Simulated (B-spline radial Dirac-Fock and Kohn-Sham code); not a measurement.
Bh: photoemission with 60 eV photons

System: neutral bohrium in the configuration 1s2 2s2 2p6 3s2 3p6 3d10 4s2 4p6 4d10 4f14 5s2 5p6 5d10 5f14 6s2 6p6 6d5 7s2 (predicted ground configuration).

Input file task.json (cfg lists n, l and occupation; rrms is the nuclear radius in fm):

```json
{"items": [{
  "Z": 107,
  "q": 0,
  "cfg": [[1, 0, 2], [2, 0, 2], [2, 1, 6], [3, 0, 2], [3, 1, 6], [3, 2, 10], [4, 0, 2], [4, 1, 6], [4, 2, 10], [4, 3, 14], [5, 0, 2], [5, 1, 6], [5, 2, 10], [5, 3, 14], [6, 0, 2], [6, 1, 6], [6, 2, 5], [7, 0, 2]],
  "A": 270,
  "rrms": 5.9733,
  "do": ["binding", "quiet", "photo", "scan"],
  "hv": [21.22, 40.81, 60, 80, 100, 150, 200, 300, 400, 600, 800, 1000, 1253.6, 1486.9, 2000, 2984.4, 4000, 5414.7, 6000, 8047.8, 9251.7, 12000, 15000, 17479.3, 22162.9, 30000, 40000, 59318.2, 80000, 100000, 150000, 200000]
}]}
```

Launch: `python xray_run.py task.json out`

These are calculated numbers from a radial atomic solver; the model is independent-particle photoionisation in a Dirac-Hartree-Slater potential with a Latter tail, all multipoles, thresholds from Dirac-Fock ΔSCF. The asymmetry parameter β is from the dipole term alone. Kinetic energies are from the vacuum level. Open shells are spread statistically over j, without multiplet splitting.

The last column is dσ/dΩ = σ/(4π) · [1 + β P₂(cos θ)] at θ = 90° from the polarisation vector of linearly polarised light.

```
subshell  electrons  binding (eV)  kinetic (eV)  σ (kb)      β  dσ/dΩ (kb/sr)
   5f5/2          6         43.69         16.31     793   1.52           15.1
   5f7/2          8         39.69         20.31    1400   1.53           26.4
   6p3/2          4         44.34         15.66    3030   1.90           11.5
   6d3/2          2          8.02         51.98    1190   0.98           48.5
   6d5/2          3          6.61         53.39    1310   1.40           31.0
      7s          2          8.71         51.29    79.2  -0.60           8.20
```

Branching ratios of the spin-orbit partners (statistical value in brackets): 5f 1.77 (1.33), 6d 1.09 (1.50).

At such low photon energies correlation between channels can change these cross sections by tens of per cent.
